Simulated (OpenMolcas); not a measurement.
An OpenMolcas run meant for At II (ANO-RCC-VDZ, DKH3; inactive shells 1s 2s 2p 3s 3p 3d 4s 4p 4d 4f 5s 5p 5d 6s; intended active space 4 electrons in 3 orbitals (6p)). One step of its input:

```
&RASSCF
FileOrb=start.orb
Symmetry=1
Spin=3
nActEl=4 0 0
Inactive=21 19
Ras2=0 3
CIRoot=3 3 1
SDav=3
CIMx=300
Iter=3 100
PrWF=0.3
OrbListing=Nothing
MaxOrb=0
Atom
>>> COPY $Project.JobIph JOB001
```

Lines from the output:

```
...
        2   1    4    0  -876.16406555   -2.16E-02*  5.34E-03   19  25 2  1.32E-02*  0.00   0.00    SX    NO
        3   1    4    0  -876.16426086   -1.95E-04*  8.78E-04   21  22 1  1.04E-03*  0.00   0.00    SX    NO
      No convergence after  3 iterations
        4   1    4    0  -876.16426371   -2.85E-06*  8.78E-04   21  22 1 -2.29E-04*  0.00   0.00    SX    NO
      Natural orbitals and occupation numbers for root  1
      sym 2:   1.000000   1.000000   2.000000
      Natural orbitals and occupation numbers for root  2
      sym 2:   1.000000   2.000000   1.000000
      Natural orbitals and occupation numbers for root  3
      sym 2:   2.000000   1.000000   1.000000
::    RASSCF root number  1 Total energy: -22876.16426371
::    RASSCF root number  2 Total energy: -22876.16426371
::    RASSCF root number  3 Total energy: -22876.16426371
                  YZ= -2.3981E-12              ZZ=  1.9239E+00
--
  Molden files will not be produced
      Average orbitals are written to the RASORB file
--- Stop Module: rasscf at  /rc=_RC_NOT_CONVERGED_ ---
.#######################.
.# Convergence problem #.
.#######################.
```

Task: What is wrong with the input?

Result: The iteration limit is far too low, so the equations stop before they converge.

The OpenMolcas run behind this lasted 0.87 s of wall time on one thread (processor not recorded). Launch command: `OMP_NUM_THREADS=1 MOLCAS_MEM=2252 MOLCAS_PROJECT=a pymolcas a.inp > a.log`.
